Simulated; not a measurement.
Polarisability of neutral americium, [Rn] 5f7 7s2, at imaginary frequency. All-electron calculation, scalar-relativistic Kohn-Sham, PBE, spin-unpolarised, spherical densities, finite nucleus; Fermi nuclear charge, rms radius 5.9048 fm. Program: a radial shooting solver on a logarithmic mesh with Libxc functionals. Response by self-consistent Sternheimer equations with the Hartree and adiabatic LDA kernel, the relativistic mass of each level held fixed and spin-orbit coupling left out.

w (hartree),alpha1(iw) (bohr^3)
0.00266,141.2
0.0143,139.6
0.0360,131.4
0.0697,111.0
0.118,80.97
0.186,52.57
0.280,32.61
0.413,20.43
0.605,13.17
0.892,8.554
1.35,5.333
2.12,3.023
3.59,1.464
6.94,0.5398
17.5,0.1188

Static values: alpha1 = 141.2 bohr^3 (20.93 angstrom^3; uncoupled 299.4). Recommended static value: 131 bohr^3 (Schwerdtfeger and Nagle, 2023 table).

Beside tabulated values, note that spin-unpolarised runs miss the spin-polarisation part of the exchange energy of open shells.

Cost: the run behind this took 1.3 s of wall time on one thread (processor not recorded).
